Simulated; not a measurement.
Species: Bk3+. Configuration: [Rn] 5f8.

Method: scalar-relativistic Kohn-Sham, PBEsol, spin-unpolarised, spherical densities, point nucleus; computed with a radial shooting solver on a logarithmic mesh with Libxc functionals.

Energy parts (hartree):
part                       energy
total                 -32068.2853
kinetic                38732.0807
electron-nucleus      -82029.6327
Hartree                11741.0589
exchange-correlation    -511.7922

Orbitals (lengths in bohr, moments of r in powers of bohr; <r^-3> diverges for s and p1/2; r(max) is where P^2 peaks):
orbital  occ.  eigenvalue (hartree)  <r^-3>    r(max)
1s          2             -4864.124       -  0.007336
2s          2             -929.2151       -   0.04436
2p          6             -755.7705   59750   0.03858
3s          2             -239.3285       -    0.1261
3p          6             -191.8351   14800    0.1304
3d         10             -154.2382    1561    0.1068
4s          2             -63.60515       -    0.2800
4p          6             -48.14267    4003    0.3022
4d         10             -33.84023   388.9    0.3048
4f         14             -19.09897   88.88    0.2618
5s          2             -15.26115       -    0.5735
5p          6             -10.35396    1008    0.6406
5d         10              -5.53591   81.62    0.7170
6s          2              -3.03326       -     1.204
6p          6              -1.86026   162.9     1.451
5f          8              -1.16979   9.504    0.8899

The highest occupied level is 5f at -31.832 eV. The density falls to 0.001 e/bohr^3 at r = 3.40 bohr. Summed over all electrons, <r^2> = 49.71 bohr^2, which gives a Langevin (diamagnetic) susceptibility term of -39.4 x 10^-6 cm^3/mol. For comparison, the ionisation energy in NIST's Atomic Spectra Database is 36.0 eV (semi-empirical). In exact Kohn-Sham theory the highest level is minus the ionisation energy, but local and semilocal functionals leave it too shallow, through self-interaction and a potential that decays too fast; potentials with the right tail come closer.

Beside tabulated values, note that spin-unpolarised runs miss the spin-polarisation part of the exchange energy of open shells, and scalar-relativistic runs lack spin-orbit coupling.

The calculation behind this needed 0.21 s (wall time) on one thread (processor not recorded).
